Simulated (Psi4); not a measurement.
C4H5 (SMILES [CH2]C#CC), doublet, geometry from GFN2-xTB.

Here is a job for Psi4.
```
memory 2 GB

molecule {
0 2
C    -0.01669866   -0.14473260    2.05451619
C    -0.00572650   -0.05021694    0.70569704
C     0.00420741    0.03413279   -0.51310411
C     0.01585773    0.13725248   -1.95067878
H    -0.94506085   -0.19981979    2.59400011
H     0.90273351   -0.16585290    2.61141141
H    -0.00059800    1.18728795   -2.25276024
H     0.91722312   -0.32377874   -2.35724285
H    -0.86013765   -0.35645090   -2.37399048
}

set {
  basis 6-31g*
  reference uks
  scf_type pk
  puream true
  d_convergence 1e-8
  dft_radial_points 99
  dft_spherical_points 590
}

energy('b3lyp5')
print_variables()
```

**Question.** Estimate the <S^2> that B3LYP5/6-31G* in Psi4 returns for this input.

**Answer.** 0.770

**Question.** What is the computed dipole moment (B3LYP5/6-31G*)?

**Answer.** 0.92 D

These values belong to the state on which the SCF converged, which isn't shown to be the lowest.

**Question.** Roughly what does it cost on one core?

**Answer.** around 27 core-seconds (rough).
